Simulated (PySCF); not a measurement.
GeSe, SMILES [Ge]=[Se] (connectivity only; charge and spin as stated), neutral, multiplicity 1. Heavy atoms are numbered as in [Ge:1]=[Se:2].

The structure is a stationary point at B3LYP-D3(BJ)/def2-TZVP.

Computed with PySCF with M06-2X/def2-TZVPD.

ESP charges are fitted to the potential on shells at 1.4 to 2.0 van der Waals radii. Atomic charges (e), one atom of each kind:

| atom | IAO | ESP fit | meta-Löwdin |
|---|---|---|---|
| Ge1 | 0.30 | … | 0.29 |
| Se2 | -0.30 | … | -0.29 |

Q: Some entries are withheld; supply them. (An estimate is asked for; the answer gives what the named calculation found.)

A: 
- Ge1, ESP fit: 0.22
- Se2, ESP fit: -0.22
